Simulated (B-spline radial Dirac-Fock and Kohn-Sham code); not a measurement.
Characteristic X-ray lines: Th²⁺

System: the Th²⁺ ion in the configuration [Rn] 5f1 6d1.

Method: Dirac-Fock ΔSCF + Breit + QED. Computed with a radial B-spline solver. A line energy is the difference of two single-hole energies; the list is a selection of electric-dipole transitions between resolved j subshells. Correlation and solid-state effects are left out.

| line | energy (keV) | wavelength (Å) |
| --- | --- | --- |
| K-N3 | 108.669 | 0.11409 |
| K-N2 | 108.466 | 0.11431 |
| K-M3 | 105.590 | 0.11742 |
| K-M2 | 104.805 | 0.11830 |
| K-L3 | 93.343 | 0.13283 |
| K-L2 | 89.950 | 0.13784 |
| L1-O3 | 20.288 | 0.61112 |
| L2-O4 | 19.598 | 0.63264 |
| L1-N3 | 19.504 | 0.63568 |
| L1-N2 | 19.301 | 0.64239 |
| L2-N4 | 18.974 | 0.65344 |
| L2-N1 | 18.357 | 0.67541 |
| L1-M3 | 16.424 | 0.75488 |
| L3-O5 | 16.212 | 0.76477 |
| L2-M4 | 16.200 | 0.76533 |
| L3-O1 | 16.002 | 0.77480 |
| L1-M2 | 15.640 | 0.79272 |
| L3-N5 | 15.619 | 0.79379 |
| L3-N4 | 15.582 | 0.79571 |
| L3-N1 | 14.964 | 0.82854 |
| L2-M1 | 14.502 | 0.85496 |
| L3-M5 | 12.966 | 0.95622 |
| L3-M4 | 12.807 | 0.96806 |
| L3-M1 | 11.109 | 1.1161 |
| M3-N5 | 3.3723 | 3.6765 |
| M4-N6 | 3.1482 | 3.9383 |
| M5-N7 | 2.9988 | 4.1345 |
| M5-N6 | 2.9895 | 4.1473 |
| M5-N3 | 2.3607 | 5.2521 |
| M4-N2 | 2.3155 | 5.3545 |
